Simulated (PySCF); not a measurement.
## NMR parameters from quadrupole coupling constants

Compound: RuCp(CO)2(SH), C₇H₆O₂RuS (singlet state).
Geometry (PBE0-D3(BJ)/def2-SVP, Å), atoms numbered from 1 in this order:
```xyz
17
C7H6O2RuS angstrom
Ru    -0.0860    0.1114   -0.6007
C      0.8030   -0.9171    1.1921
C     -0.6129   -0.9383    1.3451
C     -1.0844    0.3959    1.4086
C      0.0541    1.2678    1.3022
C      1.2133    0.4568    1.1772
H      1.4541   -1.7871    1.1339
H     -1.2385   -1.8291    1.3364
H     -2.1208    0.7050    1.5306
H      0.0363    2.3556    1.3462
H      2.2376    0.8181    1.0948
C      1.2501    0.0455   -1.8853
O      2.0952    0.0008   -2.6576
C     -1.0349    1.3308   -1.6420
O     -1.6181    2.1035   -2.2529
S     -1.2155   -1.6493   -1.7827
H     -0.1612   -2.4710   -1.9856
```

Computed at PBE0/pcSseg-1 (def2-TZVP on Ru) (PySCF, non-relativistic but for the core potentials past Kr):

```tsv
atom	environment	nucleus	spin I	Q (b)	CQ = χzz (MHz)	η
O13	oxygen bonded to C	17O	5/2	-0.0256	-1.070	0.285
O15	oxygen bonded to C	17O	5/2	-0.0256	-1.151	0.386
S16	sulfur bonded to Ru and H	33S	3/2	-0.0678	42.219	0.462
```

Q: Which field gradients stand behind these couplings (CQ in MHz = 234.96 × Q in b × Vzz in au)?

A: Vxx = −Vzz(1 − η)/2 and Vyy = −Vzz(1 + η)/2, in au:

```json
{"atom": "O13", "Vxx (au)": "-0.064", "Vyy (au)": "-0.114", "Vzz (au)": "0.178", "Vzz (10²¹ V/m²)": "1.73"}
{"atom": "O15", "Vxx (au)": "-0.059", "Vyy (au)": "-0.133", "Vzz (au)": "0.191", "Vzz (10²¹ V/m²)": "1.86"}
{"atom": "S16", "Vxx (au)": "0.712", "Vyy (au)": "1.938", "Vzz (au)": "-2.650", "Vzz (10²¹ V/m²)": "-25.75"}
```

Q: PQ = |CQ|√(1 + η²/3), νQ = 3|CQ|/[2I(2I − 1)], ν0 = |g|·7.62259 MHz/T·B with g(17O) = −0.75752, g(33S) = 0.42921: values at 28.2 T?

A: 
```
atom  PQ (MHz)  νQ (MHz)  ν0 (MHz)  νQ/ν0
 O13     1.084     0.160    162.83  0.001
 O15     1.179     0.173    162.83  0.001
 S16     43.70     21.11     92.26  0.229
```

For O13: PQ = 1.070 × 1.0135, νQ = 1.070 × 0.1500, ν0 = 5.7742 MHz/T × 28.2 T.

Q: For half-integer spins with νQ below a tenth of ν0, find the second-order shift of the centre of gravity of the central transition at 28.2 and 35.2 T.

A: δ = −(3/40)(PQ/ν0)² [I(I + 1) − 3/4]/[I²(2I − 1)²], in ppm:

| site | 28.2 T | 35.2 T |
| --- | --- | --- |
| 17O at O13 | -0.266 | -0.171 |
| 17O at O15 | -0.314 | -0.202 |

Q: In the extreme-narrowing limit, with isotropic tumbling and one correlation time, the quadrupolar linewidth goes as PQ². What relative widths follow for the 17O sites?

A: O15 1, O13 0.85, with O15 as 1.

Q: Quadrupolar 1/T1 and linewidth for τc = 10 ps (extreme narrowing, isotropic tumbling)?

A: 1/T1 = 1/T2 = (3π²/10)(2I + 3)/[I²(2I − 1)] × PQ² × τc; the width is 1/(πT2).

| site | spin factor (2I + 3)/[I²(2I − 1)] | 1/T1 (s⁻¹) | T1 (ms) | linewidth (Hz) |
| --- | --- | --- | --- | --- |
| 17O at O13 | 0.320 | 11.1 | 89.8 | 3.54 |
| 17O at O15 | 0.320 | 13.2 | 76 | 4.19 |
| 33S at S16 | 1.333 | 75400 | 0.0133 | 24000 |

Solvent, lattice and vibrations would change these gradients. Isolated species at its PBE0-D3(BJ)/def2-SVP geometry, gas phase. Atoms past krypton carry effective core potentials; spin–orbit coupling is left out. With so small a basis the couplings can be 20 % off.

Time and hardware: the PBE0/pcSseg-1 Ru:def2-TZVP NMR shielding run behind this (17 atoms in its input) took 69 s on one thread of AMD EPYC 7R43, with a peak memory of 1.5 GiB. The host was shared with other jobs.
